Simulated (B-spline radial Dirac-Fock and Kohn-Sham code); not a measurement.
Atomic fermium: differential elastic cross section for electrons at 4.58 keV

These are calculated numbers from an atomic code on a B-spline grid; the model is relativistic (Dirac) partial waves in the static field of the Dirac-Fock atom with Furness-McCarthy exchange, without polarisation or absorption potentials.

| θ (°) | dσ/dΩ (a₀²/sr) | Sherman function |
| --- | --- | --- |
| 5 | 45.9 | 0.000 |
| 10 | 7.13 | 0.003 |
| 15 | 2.24 | 0.002 |
| 20 | 1.04 | -0.007 |
| 25 | 0.576 | -0.022 |
| 30 | 0.351 | -0.027 |
| 35 | 0.232 | -0.011 |
| 40 | 0.165 | 0.028 |
| 45 | 0.121 | 0.075 |
| 50 | 0.0905 | 0.109 |
| 55 | 0.0679 | 0.110 |
| 60 | 0.0516 | 0.061 |
| 65 | 0.0407 | -0.040 |
| 70 | 0.0345 | -0.162 |
| 75 | 0.0320 | -0.246 |
| 80 | 0.0322 | -0.251 |
| 85 | 0.0339 | -0.189 |
| 90 | 0.0357 | -0.094 |
| 95 | 0.0364 | 0.010 |
| 100 | 0.0351 | 0.113 |
| 105 | 0.0315 | 0.214 |
| 110 | 0.0257 | 0.319 |
| 115 | 0.0188 | 0.431 |
| 120 | 0.0122 | 0.528 |
| 125 | 0.00765 | 0.450 |
| 130 | 0.00709 | -0.059 |
| 135 | 0.0120 | -0.385 |
| 140 | 0.0233 | -0.370 |
| 145 | 0.0411 | -0.290 |
| 150 | 0.0643 | -0.219 |
| 155 | 0.0912 | -0.163 |
| 160 | 0.119 | -0.119 |
| 165 | 0.145 | -0.083 |
| 170 | 0.166 | -0.053 |
| 175 | 0.180 | -0.026 |

The total elastic cross section is 5.90 a₀², the first transport cross section 0.601 a₀² and the second, weighted with (3/2) sin²θ, 0.704 a₀². The mean deflection is ⟨1 − cos θ⟩ = 0.102, and 3.9 % of the collisions scatter beyond 90°.

On this grid of angles the cross section has minima near 75°, 130°.
